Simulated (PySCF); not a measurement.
$^{29}$Si shieldings along a series

GIAO PBE0/pcSseg-1 on GFN2-xTB geometries (PySCF 2.14.0 with density-fitted response routines, gas phase, non-relativistic):

| SMILES | IAO charge (e) of Si | σ(Si) (ppm) |
| --- | --- | --- |
| O=C=C(CCl)CC[SiH3] | 0.600 | 420.5 |
| O=C=C(Cl)CC(=O)[SiH3] | 0.533 | 440.6 |
| CC[SiH2]CCC(Cl)=C=O | 0.751 | 383.8 |
| O=C=C(Cl)CCO[SiH3] | 0.871 | 383.9 |
| O=C=C(Cl)/C=C/[SiH3] | 0.620 | 420.5 |

Task: Fit σ(Si) as a line in the IAO charge of Si. How well does it hold?

Result: σ = 528.4 − 175.6 x, with x in e; correlation -0.94, rms deviation 7.4 ppm, largest 12.7 ppm at `CC[SiH2]CCC(Cl)=C=O`. A charge says how many electrons sit at the atom, not how easily they circulate, so such a line holds only within like compounds.

Task: A further member, `CC(=O)[C@@H](C[SiH3])C(Cl)=C=O`, has x = 0.601. What does the line predict, and what does the calculation give?

Result: The line gives 422.9 ppm; the calculation 419.2 ppm, a difference of -3.7 ppm, within the usual scatter of the fit.

Time and hardware: 6 timed runs behind this (PBE0/pcSseg-1 NMR shielding; inputs of 12 to 20 atoms) needed 21 to 62 s of wall time each (median 31 s), on one thread of AMD EPYC 7R43 or Arm Neoverse V1. The hosts were shared with other jobs, which can slow a run.
